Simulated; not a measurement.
C₂H₄CuN⁻, that is Cu(CNMe)H with one electron more. Total charge -1; doublet. Geometry PBE0-D4/def2-SVP, that of the neutral singlet.

```xyz
8

Cu    0.6059   -2.6209   -0.6757
C     0.1993   -0.8655   -0.2257
N    -0.0554    0.2350    0.0645
C    -0.3617    1.5643    0.4025
H     0.4304    2.2358    0.0404
H    -0.4440    1.6652    1.4945
H    -1.3169    1.8580   -0.0564
H     0.9424   -4.0719   -1.0440
```

At PBE-D4/def2-TZVPD, r2SCAN-D4/def2-TZVPD, PBE0-D4/def2-TZVPD the highest occupied level of the charge -1 doublet lies above zero (up to 2.07 eV). By energy differences it is unbound by 0.44 eV (vertical, against the charge 0 singlet, at r2SCAN-D4/def2-TZVPD) and held by the finite basis. At PBE-D4/def2-TZVPD the gap within one spin of the charge -1 doublet nearly closes, so an electron or hole may be smeared out by delocalisation error.

Estimate the α-spin orbital energies around the gap (eV) with PBE-D4/def2-TZVPD, r2SCAN-D4/def2-TZVPD, PBE0-D4/def2-TZVPD.


```
orbital  PBE-D4/def2-TZVPD  r2SCAN-D4/def2-TZVPD  PBE0-D4/def2-TZVPD
 HOMO−5              -1.85                 -1.74               -3.77
 HOMO−4              -1.82                 -1.72               -3.75
 HOMO−3              -1.51                 -1.40               -3.66
 HOMO−2              -1.51                 -1.40               -3.66
 HOMO−1              -1.18                 -1.07               -2.42
   HOMO               2.04                  2.07                1.67
   LUMO               2.09                  2.25                2.54
 LUMO+1               2.16                  2.49                2.83
 LUMO+2               3.56                  3.84                3.95
 LUMO+3               3.78                  4.09                4.34
 LUMO+4               3.86                  4.33                4.43
 LUMO+5               4.01                  4.61                4.49
 β HOMO              -1.12                 -0.98               -2.38
 β LUMO               2.28                  2.65                2.95
```

Wall times with 8 atoms in the input: PBE-D4/def2-TZVPD single point, 14 s; PBE0-D4/def2-TZVPD single point, 42 s; r2SCAN-D4/def2-TZVPD single point, 50 s. They ran on 4 threads of Arm Neoverse V1. Launch command: `dft run in.yaml --threads 4 --pin off --events-out ev --progress --plain --max-ram 3916MiB`. The times give a sense of scale, and aren't a controlled comparison. The hosts were shared, and the program was a development build.
